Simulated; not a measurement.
The numbers below are computed, except where a source is named.
Species: Ac3+. Configuration: [Rn].

Code: a radial shooting solver on a logarithmic mesh with Libxc functionals. Model: Dirac Kohn-Sham, Slater X-alpha with alpha = 0.567, spin-unpolarised, spherical densities, point nucleus.

Energy parts (hartree):
part                   energy
total             -25698.5275
kinetic            30995.4247
electron-nucleus  -65912.2852
Hartree             9580.8738
exchange            -362.5408

Orbitals (lengths in bohr, moments of r in powers of bohr):
orbital,occ.,eigenvalue (hartree),<1/r>,<r^2>,<r>
1s1/2,2,-3920.302,115.9,0.0002874,0.01433
2s1/2,2,-722.6784,29.06,0.004263,0.05950
2p1/2,2,-695.9018,28.96,0.002959,0.04840
2p3/2,4,-576.9303,21.90,0.004130,0.05822
3s1/2,2,-180.3801,10.59,0.02760,0.1549
3p1/2,2,-168.2734,10.49,0.02489,0.1458
3p3/2,4,-141.1423,8.631,0.03109,0.1636
3d3/2,4,-121.7636,8.535,0.02344,0.1413
3d5/2,6,-116.1727,8.148,0.02510,0.1466
4s1/2,2,-45.13644,4.530,0.1294,0.3383
4p1/2,2,-39.76460,4.418,0.1298,0.3374
4p3/2,4,-32.81610,3.772,0.1587,0.3737
4d3/2,4,-24.20315,3.588,0.1599,0.3724
4d5/2,6,-22.91880,3.452,0.1694,0.3834
4f5/2,6,-11.63331,3.166,0.1684,0.3781
4f7/2,8,-11.31143,3.115,0.1733,0.3837
5s1/2,2,-10.18318,1.979,0.5748,0.7168
5p1/2,2,-8.16496,1.864,0.6330,0.7505
5p3/2,4,-6.60174,1.627,0.7778,0.8321
5d3/2,4,-3.67655,1.393,1.032,0.9521
5d5/2,6,-3.45252,1.343,1.099,0.9824
6s1/2,2,-2.15111,0.8238,2.877,1.605
6p1/2,2,-1.59067,0.7258,3.643,1.802
6p3/2,4,-1.33907,0.6352,4.585,2.023

The highest occupied level is 6p3/2 at -36.438 eV. Summed over all electrons, <r^2> = 53.33 bohr^2, which gives a Langevin (diamagnetic) susceptibility term of -42.2 x 10^-6 cm^3/mol.

Timing: the run behind this took 0.25 s (wall time) on one thread (processor not recorded).
